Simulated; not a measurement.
The einsteinium ion Es43+, configuration [Kr] 4d10 4f10 (the NIST ground configuration).

All-electron calculation, scalar-relativistic Kohn-Sham, exchange-only LDA, spin-polarised, spherical densities, point nucleus; open shells are filled with parallel spins first (spin-orbit coupling, left out, can overturn this in heavy ions). Program: a radial shooting solver on a logarithmic mesh with Libxc functionals.

Energy parts (hartree):
| part | energy |
|---|---|
| total | -32736.9380 |
| kinetic | 40197.1201 |
| electron-nucleus | -80746.7241 |
| Hartree | 8259.7179 |
| exchange | -447.0519 |

Orbitals (lengths in bohr, moments of r in powers of bohr; r(max) is where P^2 peaks; r(90%) holds 90 % of the orbital's charge):
orbital,occ.,eigenvalue (hartree),r(90%),r(max),<r^4>
1s up,1,-5181.288,0.0227,0.007041,1.303e-07
1s down,1,-5181.288,0.0227,0.007041,1.303e-07
2s up,1,-1047.387,0.0801,0.04289,0.00001716
2s down,1,-1047.373,0.0801,0.04289,0.00001716
2p up,3,-856.1443,0.0799,0.03757,0.00001705
2p down,3,-856.1302,0.0799,0.03756,0.00001704
3s up,1,-315.6482,0.194,0.1220,0.0005975
3s down,1,-315.4109,0.194,0.1219,0.0005965
3p up,3,-263.4006,0.206,0.1267,0.0007563
3p down,3,-263.1440,0.206,0.1267,0.0007548
3d up,5,-223.7577,0.194,0.1039,0.0005856
3d down,5,-223.5519,0.194,0.1038,0.0005838
4s up,1,-125.1686,0.395,0.2674,0.01057
4s down,1,-124.8290,0.395,0.2674,0.01060
4p up,3,-107.5221,0.429,0.2880,0.01461
4p down,3,-107.2093,0.429,0.2881,0.01466
4d up,5,-92.13419,0.444,0.2876,0.01652
4d down,5,-91.82592,0.445,0.2878,0.01660
4f up,7,-77.19161,0.429,0.2409,0.01393
4f down,3,-76.83466,0.430,0.2411,0.01406

The highest occupied level is 4f down at -2090.8 eV. Summed over all electrons, <r^2> = 3.147 bohr^2, which gives a Langevin (diamagnetic) susceptibility term of -2.49 x 10^-6 cm^3/mol.

The run behind this took 0.25 s (wall time) on one thread (processor not recorded).
